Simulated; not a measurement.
Reaction (redistribution): `C[CH2][InH][OH]` + `[OH][SnH2][F]` → `[OH][InH][OH]` + `C[CH2][SnH2][F]`

Isolated molecules relaxed with PBE0-D4/def2-TZVP; ΔE leaves out vibrations. CCSD(T)/CBS adds triple-zeta CCSD(T) − MP2 to the extrapolated MP2 energy (def2 sets, frozen cores). Functionals use def2-TZVPP. B3LYP here is the variant with VWN-RPA as its local correlation; programs differ in this. Elements past krypton have def2 core potentials. For In, Sn outer-core shells are correlated without core-valence functions, which leaves a few kJ/mol of doubt a bond. Each species was taken in one conformer, which may not be the lowest.

Problem. Is it downhill or uphill in electronic energy at CCSD(T)/CBS, and by how much? (An estimate is asked.)

Solution. The calculation gave: Downhill: ΔE = -19.8 kJ/mol.

Problem. What do these levels give: PBE-D4, B3LYP-D4, r2SCAN0-D4, BHLYP-D4, ωB97M-V, B2PLYP, r2SCANh, MP2/def2-SVP, CCSD(T)/def2-SVP, SCS-MP2/def2-TZVPP, MP2/def2-QZVPP, HF/CBS(def2)? (Best estimate.)

Solution. The calculation gave: PBE-D4 -17.7, B3LYP-D4 -17.6, r2SCAN0-D4 -18.3, BHLYP-D4 -17.9, ωB97M-V -17.7, B2PLYP -17.5, r2SCANh -18.0, MP2/def2-SVP -20.2, CCSD(T)/def2-SVP -19.5, SCS-MP2/def2-TZVPP -18.2, MP2/def2-QZVPP -19.4, HF/CBS(def2) -15.8 kJ/mol.

Problem. What do rigid-rotor, harmonic-oscillator terms from PBE0-D4/def2-TZVP frequencies (298.15 K, 1 bar) make of the CCSD(T)/CBS value? (An estimate is asked.)

Solution. The program gave: ΔZPE = +1.6 kJ/mol, ΔH = -18.9 kJ/mol, ΔS = -9 J/(mol·K), ΔG = -16.1 kJ/mol. Modes under 50 cm⁻¹ make the entropy rough.

Largest T1 diagnostic among the species: 0.017.

Leaving LDA and LC-ωPBE aside and taking each functional with its dispersion term where it has one, the values, not all of them listed here, spread over 2.0 kJ/mol, from ωB97X-V to B97M-V.

Wall times of runs on species here (6 to 11 atoms): PBE-D4/def2-TZVPP single point (4 runs), 1.4 to 2.6 s each; PBE0-D4/def2-TZVPP single point (4 runs), 1.6 to 2.8 s each; B3LYP-D4/def2-TZVPP single point (4 runs), 1.8 to 6 s each; B97M-V/def2-TZVPP single point (4 runs), 4.1 to 9 s each; MP2/def2-QZVPP single point (3 runs), 8 to 21 s each; PBE0-D4/def2-TZVP vibrational analysis (4 runs), 45 s to 2.3 min each. They ran on 2 to 4 threads of various AMD EPYC, Arm Neoverse and Intel Xeon processors (where recorded). Some hosts were shared, so the times are rough. The program was a development build.
